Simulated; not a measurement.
Reactions of C$_{4}$H$_{10}$F$_{3}$NSn, SMILES `CC(C)(C)[NH][Sn]([F])([F])[F]`.

Gas-phase electronic energies from the program, PBE0-D4/def2-TZVP geometries. CCSD(T)/CBS adds triple-zeta CCSD(T) − MP2 to the extrapolated MP2 energy (def2 sets, frozen cores). This one scheme is used for every species, atoms too. For atomizations the MP2-based limit and the directly extrapolated one differ by several kJ/mol either way, and by 10 to 25 for some Ge, Se and Sn compounds, so smaller differences from it don't rank the levels. Open shells (•) are unrestricted, without spin–orbit coupling. Spin–orbit coupling would lower the free atoms: a little for C, F; strongly for Sn. Elements past krypton have def2 core potentials. Bonds to Ga, Sn are less sure, by a few kJ/mol each and by 10 to 20 or more in all where they break to atoms, as the def2 sets lack core-valence functions. Scalar relativity is left out up to krypton. Each species was taken in one conformer, which may not be the lowest.

(1) Order these by ΔE at CCSD(T)/CBS, lowest first. (An estimate is asked.)
A. `CC(C)(C)[NH][Sn]([F])([F])[F]` + H₂S → `[F][Sn]([F])([F])[SH]` + `CC(C)(C)N`
B. `CC(C)(C)[NH][Sn]([F])([F])[F]` + `[OH][Ga]([Cl])[Cl]` → `CC(C)(C)[O][Ga]([Cl])[Cl]` + `[NH2][Sn]([F])([F])[F]`
C. `CC(C)(C)[NH][Sn]([F])([F])[F]` → 4 C• + 3 F• + 10 H• + N• + Sn•
D. `CC(C)(C)[NH][Sn]([F])([F])[F]` + `CC(C)(C)O` → `CC(C)(C)[O][Sn]([F])([F])[F]` + `CC(C)(C)N`
E. `CC(C)(C)[NH][Sn]([F])([F])[F]` → `[NH2][Sn]([F])([F])[F]` + `C=C(C)C`

Largest T1 diagnostic: 0.015, for `[F][Sn]([F])([F])[SH]`.

Answers

(1) A (-36.8 kJ/mol), D (-3.5 kJ/mol), B (+16.9 kJ/mol), E (+88.3 kJ/mol), C (+7322.1 kJ/mol).

Wall times of runs on species here (3 to 19 atoms): PBE0-D4/def2-TZVP relaxation (10 runs), 0.6 to 58 s each on 2 to 4 threads, plus one NVIDIA H100 GPU for 3 of the runs; PBE0-D4/def2-TZVP vibrational analysis (6 runs), 2.9 s to 5.1 min each on 2 to 4 threads. They ran on various AMD EPYC and Arm Neoverse processors (where recorded). Some hosts and some GPUs were shared, so the times are rough. The program was a development build.
